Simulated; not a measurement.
Calculated with an electronic-structure code (gas phase, PBE0-D4/def2-TZVP geometries, no zero-point term in ΔE). CCSD(T)/CBS adds triple-zeta CCSD(T) − MP2 to the extrapolated MP2 energy (def2 sets, frozen cores). This one scheme is used for every species. DFT in def2-TZVPP. B3LYP here is the variant with VWN-RPA as its local correlation; programs differ in this. HSE06 is defined as in plane-wave codes. One conformer a species, not always the lowest.

`[BH2][Al]([CH3])[CH3]` + `CC(C)S` → `CC(C)[S][Al]([CH3])[CH3]` + BH₃  (cleavage of the Al–B bond)

| level | ΔE (kJ/mol) | difference from CCSD(T)/CBS |
| --- | --- | --- |
| LDA (SPW92) | -134.5 | 15.0 |
| PBE-D4 | -138.1 | 11.4 |
| BLYP-D4 | -145.7 | 3.8 |
| r2SCAN-D4 | -148.4 | 1.1 |
| B97M-V | -146.0 | 3.5 |
| B3LYP-D4 | -148.5 | 1.0 |
| r2SCANh-D4 | -149.3 | 0.2 |
| HSE06-D4 | -142.7 | 6.8 |
| BHLYP-D4 | -153.8 | -4.3 |
| CAM-B3LYP-D4 | -147.0 | 2.5 |
| ωB97X-V | -144.5 | 5.0 |
| ωB97M-V | -148.9 | 0.6 |
| B2PLYP | -146.9 | 2.6 |
| PBE-QIDH | -148.7 | 0.8 |
| PBE | -130.6 | 18.9 |
| revPBE | -127.0 | 22.5 |
| BLYP | -131.8 | 17.7 |
| r2SCAN | -145.7 | 3.8 |
| PBE0 | -135.8 | 13.7 |
| B3LYP | -136.9 | 12.6 |
| r2SCANh | -146.4 | 3.1 |
| r2SCAN0 | -147.2 | 2.3 |
| HSE06 | -135.9 | 13.6 |
| BHLYP | -143.2 | 6.3 |
| CAM-B3LYP | -139.4 | 10.1 |
| LC-ωPBE | -137.0 | 12.5 |
| RPA@PBE/def2-TZVPP | -143.6 | 5.9 |
| HF/def2-SVP | -145.7 | 3.8 |
| MP2/def2-SVP | -157.0 | -7.5 |
| CCSD/def2-SVP | -142.9 | 6.6 |
| CCSD(T)/def2-SVP | -145.0 | 4.5 |
| MP2/def2-TZVPP | -161.5 | -12.0 |
| SCS-MP2/def2-TZVPP | -155.3 | -5.8 |
| CCSD/def2-TZVPP | -144.7 | 4.8 |
| HF/def2-QZVPP | -144.8 | 4.7 |
| MP2/def2-QZVPP | -162.3 | -12.8 |
| SCS-MP2/def2-QZVPP | -156.2 | -6.7 |
| HF/CBS(def2) | -144.8 | 4.7 |
| MP2/CBS(def2) | -163.3 | -13.8 |
| CCSD/CBS(def2) | -146.5 | 3.0 |
| CCSD(T)/CBS | -149.5 | 0 |

Largest T1 diagnostic among the species: 0.010.

From PBE to PBE0 (25 % exact exchange), in def2-TZVPP and without D4, ΔE moves by −5.2 kJ/mol. The D4 term adds −11.6 kJ/mol with B3LYP and −7.0 kJ/mol with PBE0; it sums over pairs of atoms, weighted by their polarisabilities, and B3LYP, whose exchange is more repulsive, gets the larger term.

CCSD(T)/CBS has its own doubt, a few kJ/mol and more with outer-core shells, so smaller differences from it don't rank the levels.

Wall-clock times of runs on species here (4 to 20 atoms): BLYP-D4/def2-TZVPP single point (4 runs), 0.55 to 2.9 s each on 2 to 4 threads, plus one NVIDIA H100 GPU for one of the runs; CAM-B3LYP-D4/def2-TZVPP single point (4 runs), 0.65 to 4.5 s each on 2 to 4 threads, plus one NVIDIA H100 GPU for one of the runs; B97M-V/def2-TZVPP single point (4 runs), 1.1 to 10 s each on 2 to 4 threads, plus one NVIDIA H100 GPU for one of the runs; PBE0-D4/def2-TZVP vibrational analysis (3 runs), 3.5 s to 2.9 min each on 2 to 4 threads. The processor was Arm Neoverse V2 (where recorded). Some hosts and some GPUs were shared with other jobs. The program was a development build.
